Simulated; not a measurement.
Kinetic energies: the exact non-interacting value of the Kohn-Sham orbitals and orbital-free approximations, as 100 (|E| - |E exact|)/|E exact|, negative where the magnitude is too small. Species: Rn53+ [Ar] 3d10 4s2 4p3; Kr [Kr]; S+ [Ne] 3s2 3p3. Calculated with a radial shooting solver on a logarithmic mesh with Libxc functionals: non-relativistic Kohn-Sham, exchange-only PBE, spin-polarised, spherical densities, point nucleus. Every spin shell is full or empty, so the densities are truly spherical. Functionals are evaluated on that one density, not self-consistently.

| functional | Rn53+ | Kr | S+ |
|---|---|---|---|
| exact (hartree) | 19729.5 | 2751.65 | 397.029 |
| Thomas-Fermi | -4.97 | -5.87 | -7.27 |
| von Weizsacker | -61.10 | -53.66 | -39.18 |
| TF + vW | +33.94 | +40.47 | +53.55 |
| TF + vW/9 | -0.64 | -0.72 | -0.51 |
| TF + vW/5 | +2.82 | +3.40 | +4.90 |
| APBEK | +0.11 | +0.11 | +0.31 |
| revAPBEK | +0.27 | +0.33 | +0.67 |
| Thakkar | -0.64 | -0.48 | -0.03 |
| Ernzerhof | -0.37 | -0.38 | +0.12 |

Cost: 3 timed runs behind this took 0.13 to 0.18 s of wall time each, on one thread (processor not recorded).
